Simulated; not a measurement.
Reactions of C2H7AlO3, SMILES `C[O][Al]([OH])[O]C`.

Program: an electronic-structure code. Geometries: PBE0-D4/def2-TZVP. ΔE: electronic, gas phase. CCSD(T)/CBS adds triple-zeta CCSD(T) − MP2 to the extrapolated MP2 energy (def2 sets, frozen cores). This one scheme is used for every species, atoms too. For atomizations the MP2-based limit and the directly extrapolated one differ by several kJ/mol either way, and by 10 to 25 for some Ge, Se and Sn compounds, so smaller differences from it don't rank the levels. DFT in def2-TZVPP. No spin–orbit coupling; open shells (•) take unrestricted orbitals. Spin–orbit coupling would lower the free atoms: a little for Al, C, O. Bonds to Br are less sure, by a few kJ/mol each and by 10 to 20 or more in all where they break to atoms, as the def2 sets lack core-valence functions. Scalar relativity is left out up to krypton. Each species was taken in one conformer, which may not be the lowest.

| reaction | PBE0-D4 (kcal/mol) |
| --- | --- |
| `C[O][Al]([OH])[O]C` → Al• + 2 C• + 7 H• + 3 O• | 1216.6 |
| `C[O][Al]([OH])[O]C` + H₂O → `C[O][Al]([OH])[OH]` + CH₃OH | -2.3 |
| `C[O][Al]([OH])[O]C` + H₂ → `C[O][AlH][O]C` + H₂O | 23.6 |
| `C[O][Al]([OH])[O]C` + `OCCCF` → `COCCCF` + `C[O][Al]([OH])[OH]` | -6.8 |
| `C[O][Al]([OH])[O]C` + H–F → `C[O][Al]([OH])[F]` + CH₃OH | -13.2 |
| `C[O][Al]([OH])[O]C` + `O[SiH3]` → `C[O][Al]([OH])[O][SiH3]` + CH₃OH | -7.9 |
| `C[O][Al]([OH])[O]C` → `C[O][Al][O]C`• + `[OH]`• | 125.8 |
| `C[O][Al]([OH])[O]C` + HBr → `C[O][Al]([OH])[Br]` + CH₃OH | -10.5 |
| `C[O][Al]([OH])[O]C` + NH₃ → `C[O][Al]([NH2])[O]C` + H₂O | 9.9 |
| `C[O][Al]([OH])[O]C` + HCl → `C[O][Al]([OH])[Cl]` + CH₃OH | -10.2 |

Q: Give the CCSD(T)/CBS values in the same order. (Best estimate.)

A: the program gave: 1229.2, -2.2, 25.3, -7.5, -13.5, -8.5, 133.3, -9.6, 10.1, -9.2 kcal/mol.

Largest T1 diagnostic: 0.018, for Al•.

Wall-clock times of runs on species here (2 to 15 atoms): PBE0-D4/def2-TZVPP single point (20 runs), 0.05 to 8.5 s each on 2 to 8 threads, plus one NVIDIA H100 GPU for one of the runs; PBE0-D4/def2-TZVP vibrational analysis (19 runs), 0.15 s to 5.1 min each on 2 to 8 threads, plus one NVIDIA H100 GPU for 2 of the runs. They ran on various AMD EPYC, Arm Neoverse and Intel Xeon processors (where recorded). Some hosts and some GPUs were shared, and the program was a development build.
